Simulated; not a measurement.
Numerical settings for neutral curium, [Rn] 5f7 6d1 7s2. Method: scalar-relativistic Kohn-Sham, PBE, spin-polarised, spherical densities, finite nucleus; open shells are filled with parallel spins first (spin-orbit coupling, left out, can overturn this in heavy ions); Fermi nuclear charge, rms radius 5.8153 fm; computed with a radial shooting solver on a logarithmic mesh with Libxc functionals. The defaults (mesh step 0.008 in ln r, mesh end at 40 bohr or more with all orbitals vanishing there, Anderson mixing 0.5 over 9 steps, residual threshold near 1e-9 with the energy settled to 1e-9 hartree or 1e-11 of itself, here a cap of 74 iterations) give E = -31199.515 hartree and 6d at -2.458 eV in 15 iterations. Run on one thread of a shared host, so times are rough (Arm Neoverse V2): 0.34 s of CPU time, 0.34 s wall, 15 iterations on 2440 mesh points. Changes against that run (0 stands for a change within the tolerance of the run):

setting                     iterations         converged  E (mhartree)  e(6d) (meV)  CPU (s)
mesh step in ln r 0.08               3                no      diverged            -     0.04
mesh step in ln r 0.005             16               yes             0            0     0.55
mesh step in ln r 0.2                4                no      diverged            -     0.01
mesh end (bohr) 400                 15               yes             0            0     0.34
mesh end (bohr) 2                   13  level above zero     +2.98e+04     +1.2e+05     0.25
residual threshold 1e-13            29               yes             0            0     0.44
residual threshold 0.01             10               yes             0       +0.124     0.26
mixing 0.2                          19               yes             0            0     0.42
linear mixing, mixing 1             74                no     +1.85e+06    +2.47e+03      5.5
linear mixing, mixing 0.05          74                no         -47.3        -39.7      1.6
mixing history 2                    23               yes             0            0     0.46
iteration cap 3                      3                no          -375         -761      0.1

Settled on a wrong energy, with an occupied level pushed above zero by the early mesh end: mesh end (bohr) 2 (+29.8 hartree). Apart from these: no run marked as converged misses the energy by more than 1 mhartree. A mesh that ends early acts as a hard wall.
